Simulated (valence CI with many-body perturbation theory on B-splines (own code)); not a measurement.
## Db LXXII: one-electron terms

Method: relativistic CI+MBPT: six valence electrons over a frozen Dirac-Fock core [Ar] 3d10, a basis of 9 s, 9 p, 8 d, 6 f, 3 g, 1 h functions for each j, with the one-electron correlation potential Σ1, the two-electron term Σ2, the three-electron term Σ3, Breit, model QED; selected CI, second order for the rest, scaled by the run's own slope (own B-spline code, finite nucleus).

No measured spectrum was set against this ion. As an estimate, large intervals hold to a few tenths of a per cent, small ones and those within an open d or f shell to about a per cent. Among the levels kept, up to 690 cm⁻¹ of a level comes from second order outside the variational space, and about a tenth of that is noise between levels of different J, which matters for small intervals.

These are the spectroscopic orbitals of the CI (the correlating ones are not listed), shaped by the core and the other valence electrons. h is the expectation value of the core's Dirac-Fock operator, without the valence repulsion; Σ1 is computed up to l = 3 at one energy for each symmetry, that of its lowest orbital but kept below the first core excitation, so for empty shells it is not the orbital's own correlation shift; Breit and QED include the response of the core, and the two lowest orbitals of each symmetry also the frequency dependence of Breit exchange, which makes a step in that column.

```csv
Orbital,h (hartree),Σ1 (cm⁻¹),Breit (cm⁻¹),QED (cm⁻¹),⟨r⟩ (bohr)
4s1/2,-248.85,-18487,66564,49173,0.2359
5s1/2,-149.58,-6675,29568,22698,0.3957
6s1/2,-99.735,-3239,15333,12138,0.5985
7s1/2,-71.213,-1847,9100,7266,0.8422
4p1/2,-241.96,-20573,103675,9915,0.2303
5p1/2,-146.18,-7482,46691,4597,0.3932
6p1/2,-97.844,-3674,24182,2486,0.5983
7p1/2,-70.056,-2108,14453,1497,0.8446
4p3/2,-217.01,-14583,46777,10544,0.2592
5p3/2,-134.27,-5932,21935,5056,0.4302
6p3/2,-91.249,-3060,13980,2799,0.6432
7p3/2,-66.028,-1805,8511,1713,0.8975
4d3/2,-207.36,-18114,42958,-1129,0.2454
5d3/2,-129.56,-7073,20310,-438,0.4212
6d3/2,-88.618,-3624,11235,-217,0.6381
4d5/2,-202.58,-15989,27783,912,0.2527
5d5/2,-127.2,-6232,12630,531,0.4300
6d5/2,-87.279,-3194,7072,323,0.6487
4f5/2,-192.77,-16962,20756,-1501,0.2238
5f5/2,-122.75,-5523,8705,-702,0.4068
4f7/2,-191.23,-15352,10270,-465,0.2271
5f7/2,-121.92,-5043,4400,-188,0.4105
5g7/2,-119.41,,1196,-206,0.3690
5g9/2,-119.03,,260,33.7,0.3709
```

Among the shells of the start configuration 4s2 4p4, Σ1 is largest in size for 4p1/2, where it is 0.039 % of h.

Lowest root of each symmetry, sizes in configuration state functions:

| J | Parity | Roots | Reference | Variational | Second order | Change by selected CI (cm⁻¹) | Change by second order (cm⁻¹) |
| --- | --- | --- | --- | --- | --- | --- | --- |
| 0 | even | 4 | 19 | 38700 | 639098 | -32884 | -9 |
| 1 | even | 4 | 37 | 59982 | 2133408 | -25371 | -86 |
| 2 | even | 8 | 56 | 59999 | 3810219 | -26813 | -178 |
| 3 | even | 4 | 45 | 60000 | 3802324 | -47642 | -452 |
| 4 | even | 5 | 35 | 59981 | 4223349 | -47439 | -459 |
| 5 | even | 2 | 15 | 52265 | 2871440 | -50687 | -170 |
| 0 | odd | 3 | 18 | 35872 | 517053 | -43343 | -19 |
| 1 | odd | 7 | 47 | 59989 | 2119699 | -44306 | -132 |
| 2 | odd | 7 | 62 | 59277 | 2964071 | -43297 | -267 |
| 3 | odd | 5 | 65 | 59476 | 3196726 | -44732 | -216 |
| 4 | odd | 3 | 56 | 59605 | 3336841 | -44027 | -220 |

Timing: the calculation behind this needed 11 min on one thread of Intel Xeon at 2.3 GHz. The host was shared with other jobs.
